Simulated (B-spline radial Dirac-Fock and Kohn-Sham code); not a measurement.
## Compton profile of Pu²⁴⁺

System: the Pu²⁴⁺ ion, configuration [Xe] 4f14 5d2.

Input of the calculation (task.json; shells as n, l, electrons):

```json
{"items": [{
  "Z": 94,
  "q": 24,
  "cfg": [[1, 0, 2], [2, 0, 2], [2, 1, 6], [3, 0, 2], [3, 1, 6], [3, 2, 10], [4, 0, 2], [4, 1, 6], [4, 2, 10], [4, 3, 14], [5, 0, 2], [5, 1, 6], [5, 2, 2]],
  "A": 244,
  "rrms": 5.8948,
  "do": ["scatter"],
  "s": [0.0, 0.05, 0.1, 0.15, 0.2, 0.25, 0.3, 0.35, 0.4, 0.45, 0.5, 0.6, 0.7, 0.8, 0.9, 1.0, 1.1, 1.2, 1.4, 1.6, 1.8, 2.0, 2.5, 3.0, 3.5, 4.0, 5.0, 6.0],
  "pz": [0, 0.1, 0.14, 0.21, 0.3, 0.44, 0.63, 0.92, 1.3, 1.9, 2.8, 4.0, 5.8, 8.4, 12.0, 18.0, 25.0, 37.0, 53.0, 77.0, 110.0],
  "hv_scatter": [1000, 8047.8, 10000, 17479.3, 20000, 30000, 200000, 1000000]
}]}
```

Command: `python xray_run.py task.json out`

Calculated with an atomic code on a B-spline grid, using the impulse approximation on relativistic Hartree-Fock (Dirac-Fock) wave functions, averaged over the configuration. pz is in atomic units of momentum; subshell profiles are per electron, for a selection of subshells; open shells are spread over both j values by their weights.

```
  pz   J total   J 3p1/2   J 4d5/2   J 5p3/2   J 5d5/2
   0     4.080    0.0329    0.0579     0.146     0.117
 0.3     4.069    0.0329    0.0579     0.146     0.117
0.44     4.057    0.0329    0.0579     0.146     0.117
0.63     4.032    0.0329    0.0579     0.145     0.117
0.92     3.977    0.0329    0.0579     0.143     0.117
 1.3     3.870    0.0329    0.0579     0.138     0.117
 1.9     3.626    0.0328    0.0579     0.119     0.113
 2.8     3.158    0.0327    0.0574    0.0735    0.0930
   4     2.598    0.0324    0.0549    0.0265    0.0483
 5.8     2.068    0.0312    0.0446    0.0143    0.0109
 8.4     1.421    0.0275    0.0227   0.00798   0.00747
  12    0.8151    0.0193   0.00552   0.00166   0.00265
  18    0.3928   0.00703   0.00239   0.00109  0.000573
  25    0.1960   0.00182   0.00171  0.000209  0.000459
  37   0.07628   0.00119  0.000402  0.000104  0.000115
  53   0.02909  0.000760  4.92e-05  5.11e-05  1.42e-05
  77   0.01036  0.000234  3.31e-06  1.02e-05    < 1e-6
 110  0.003753  5.23e-05    < 1e-6  1.41e-06    < 1e-6
```

J(0) = 4.080. The 5p3/2 subshell gives the largest part, 14 %.

Mean momentum ⟨p⟩ by subshell (a.u.): 1s1/2 116, 2s1/2 41.2, 2p1/2 53.4, 2p3/2 42.4, 3s1/2 20.4, 3p1/2 24.2, 3p3/2 20.9, 3d3/2 25.2, 3d5/2 24.2, 4s1/2 11.0, 4p1/2 12.4, 4p3/2 11.0, 4d3/2 12.4, 4d5/2 12.0, 4f5/2 13.2, 4f7/2 13.0, 5s1/2 5.97, 5p1/2 6.49, 5p3/2 5.97, 5d3/2 6.40, 5d5/2 6.25.
